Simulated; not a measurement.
Reactions of H5OPSi, SMILES `OP[SiH3]`.

Program: an electronic-structure code. Geometries: PBE0-D4/def2-TZVP. ΔE: electronic, gas phase. CCSD(T)/CBS adds triple-zeta CCSD(T) − MP2 to the extrapolated MP2 energy (def2 sets, frozen cores). This one scheme is used for every species. Functionals use def2-TZVPP. Elements past krypton have def2 core potentials. For Ga, In, Sb, Se outer-core shells are correlated without core-valence functions, which leaves a few kJ/mol of doubt a bond. Scalar relativity is left out up to krypton. One conformer a species, not always the lowest.

```tsv
reaction	PBE0-D4 (eV)
`OP[SiH3]` + `FCN[SiH2][SiH3]` → `OP[SiH2][SiH3]` + `FCN[SiH3]`	-0.08
`OP[SiH3]` + `[F][Ga]([SH])[Cl]` → `[F][Ga]([SiH3])[Cl]` + `OPS`	0.26
`OP[SiH3]` + `OCB[SiH3]` → `[SiH3]P[SiH3]` + `OBCO`	-2.35
`OP[SiH3]` + `CC[SiH2][SiH3]` → `CC[SiH2]PO` + `[SiH3][SiH3]`	-0.07
`OP[SiH3]` + `C[Si](S)(Cl)Cl` → `OPS` + `C[Si]([SiH3])(Cl)Cl`	0.33
`OP[SiH3]` + `ClC[SiH2][SbH2]` → `O[PH][SbH2]` + `[SiH3][SiH2]CCl`	0.11
`OP[SiH3]` + `C#[C][InH2]` → `O[PH][InH2]` + `C#C[SiH3]`	-0.33
`OP[SiH3]` + `O[SiH2][SiH](Cl)Cl` → `O[SiH2]P[SiH3]` + `O[SiH](Cl)Cl`	-1.79
`OP[SiH3]` + `[OH][AlH][SiH2][SeH]` → `OP[SiH2][SeH]` + `[OH][AlH][SiH3]`	-0.01
`OP[SiH3]` + `[SbH3]` → `O[PH][SbH2]` + SiH₄	-0.22
```

**Question.** Give the CCSD(T)/CBS values in the same order. (An estimate is asked.)

**Answer.** Computed: -0.09, 0.30, -2.35, -0.07, 0.38, 0.15, -0.31, -1.87, 0.00, -0.27 eV.

Largest T1 diagnostic: 0.015, for `O[PH][InH2]`.

Wall times of runs on species here (4 to 14 atoms): PBE0-D4/def2-TZVPP single point (29 runs), 0.35 to 13 s each; PBE0-D4/def2-TZVP vibrational analysis (22 runs), 3.5 s to 5.1 min each. They ran on 2 to 4 threads of various Arm Neoverse and Intel Xeon processors (where recorded). Some hosts were shared with other jobs. The program was a development build.
